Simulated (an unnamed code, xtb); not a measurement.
One start, two levels: [GeI2]+ (intended: bonds Ge1–I2, Ge1–I3), positions of Ge1 and I2 exchanged.

```xyz
3

Ge     1.4239     0.1108    -1.5150
I      0.3288     0.6970     0.7336
I     -1.7527    -0.8078     0.7814
```
Charge +1, spin multiplicity 2.

With GFN2-xTB (xtb) the first stationary point (very flat minimum (lowest mode 9 cm⁻¹; its symmetry is not resolved)) lies 18.4 kcal/mol below the start; it ends as a complex of GeI + I (closest contact I2···I3 3.7 Å, total charge +1); point group Cs.

### Question
What does PBE0/def2-TZVP with def2 ECPs, unrestricted in the unnamed code give from the same start?

### Answer
A different structure: the first stationary point (minimum) lies 4.95 kcal/mol below the start; it keeps the bonding that the shown geometry already has, which is not the intended one; point group Cs.
Bonds (Å): Ge1–I2 2.469, I2–I3 2.895; angles (°): Ge1–I2–I3 112.9. Spin–orbit coupling is left out, which matters for heavy atoms.
GFN2-xTB: Which piece holds the charge and spin is not read from the run.
GFN2-xTB: This xTB method has no spin polarisation; the multiplicity only sets the occupations.
PBE0: Another start of this set ends 30.5 kcal/mol lower at this level (the intended structure, bonds Ge1–I2, Ge1–I3; C2v).
PBE0: <S²> = 0.77. Bonds are judged by distance (1.2 times the sum of covalent radii, 1.32 for bridging hydrogen, 1.5 where pieces are held stiffly; atoms across a flat four-ring of two O, N, S or halogen bridges, and doubly bridged s-block atoms, are not joined).
